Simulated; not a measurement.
Values are calculated unless marked as measured or tabulated.
Species: Zn I. Configuration: [Ar] 3d8 4s2 4p2 (not the ground configuration).

Level of theory: Dirac Kohn-Sham, AM05, spin-unpolarised, spherical densities, point nucleus; open shells fill j = l - 1/2 first (a radial shooting solver on a logarithmic mesh with Libxc functionals).

Energy parts (Ry):
| part | energy |
|---|---|
| total | -3584.80316 |
| kinetic | 3650.59655 |
| electron-nucleus | -8618.93885 |
| Hartree | 1519.84728 |
| exchange-correlation | -136.30814 |

Orbitals (lengths in bohr, moments of r in powers of bohr):
orbital	occ.	eigenvalue (Ry)	<r^4>	<r>
1s1/2	2	-700.0788	0.00002996	0.05037
2s1/2	2	-86.48512	0.006358	0.2263
2p1/2	2	-76.38340	0.004530	0.1961
2p3/2	4	-74.63491	0.004798	0.1995
3s1/2	2	-10.80259	0.4423	0.6738
3p1/2	2	-7.58675	0.5549	0.6931
3p3/2	4	-7.35293	0.5876	0.7031
3d3/2	4	-1.97915	1.597	0.7950
3d5/2	4	-1.94843	1.639	0.7997
4s1/2	2	-0.79768	55.61	2.233
4p1/2	2	-0.28503	205.7	2.958
4p3/2	0	-0.27350	220.9	3.009

The highest occupied level is 4p1/2 at -3.878 eV. The density falls to 0.001 e/bohr^3 at r = 4.54 bohr. Summed over all electrons, <r^2> = 43.76 bohr^2, which gives a Langevin (diamagnetic) susceptibility term of -34.7 x 10^-6 cm^3/mol.

The calculation behind this took 0.15 s of wall time on one thread (processor not recorded).
